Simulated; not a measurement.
Someone proposes this structure and relaxes it. C3H5 (charge +1), drawn as [CH+]=CC.

```xyz
8

C      0.3847     0.4394    -0.2780
C      1.4579     0.1482     0.4105
C     -0.9008    -0.2954    -0.0569
H      0.4280     1.2276    -1.0222
H      2.3261    -0.0878     0.9679
H     -0.7986    -1.0725     0.7319
H     -1.2106    -0.7847    -1.0036
H     -1.6867     0.4254     0.2503
```
Charge +1, spin multiplicity 1.

Calculation: PBE/def2-TZVP, restricted.

After 26 energy evaluations the energy has fallen by 109.6 kJ/mol and it rearranges. Against the intended bonding: No longer counted as bonds: C1–H4 (1.08 → 2.06 Å). Newly counted as bonds: C2–H4 (2.07 → 1.10 Å). The end point (Cs): minimum.

Final geometry:
```xyz
8

C      0.1945     0.1101    -0.0330
C      1.3949     0.5277     0.0209
C     -1.1179    -0.3756    -0.0628
H      1.7356     1.3438    -0.6387
H      2.1363     0.1018     0.7155
H     -1.0984    -1.1786     0.7240
H     -1.3777    -0.8869    -1.0048
H     -1.8673     0.3579     0.2788
```

Another start of this set ends 19.98 kJ/mol lower at this level (C=C[CH2+]; C2v). Bonds are judged by distance (1.2 times the sum of covalent radii, 1.32 for bridging hydrogen, 1.5 where pieces are held stiffly; atoms across a flat four-ring of two O, N, S or halogen bridges, and doubly bridged s-block atoms, are not joined).
